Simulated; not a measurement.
Coulomb parameter of the 5f shell of the berkelium ion Bk2+ in the model configuration [Rn] 5f7.5 7s1.5, as a second difference U = [E(n + 0.5) + E(n - 0.5) - 2 E(n)] / (0.5)^2 with all orbitals relaxed. "Bare": the charge of the atom changes with n. "Screened": the 7s shell takes up the change at fixed total charge, which measures U(5f,5f) + U(7s,7s) - 2 U(5f,7s). All-electron calculation, scalar-relativistic Kohn-Sham, PBE, spin-unpolarised, spherical densities, finite nucleus; Fermi nuclear charge, rms radius 5.82 fm (estimated from 0.836 A^(1/3) + 0.57 fm). Program: a radial shooting solver on a logarithmic mesh with Libxc functionals.

| case | configuration | E - E(n) (eV) |
|---|---|---|
| start | [Rn] 5f7.5 7s1.5 | 0.000 |
| bare +0.5 | [Rn] 5f8 7s1.5 | -11.391 |
| bare -0.5 | [Rn] 5f7 7s1.5 | 15.008 |
| screened +0.5 | [Rn] 5f8 7s1 | -3.754 |
| screened -0.5 | [Rn] 5f7 7s2 | 4.871 |

U(bare) = 14.468 eV, U(screened by 7s) = 4.467 eV, against the Slater integral F0(5f,5f) = 21.653 eV with frozen orbitals.

Time and hardware: 5 timed runs behind this took 0.17 to 0.19 s of wall time each (median 0.18 s), on one thread (processor not recorded).
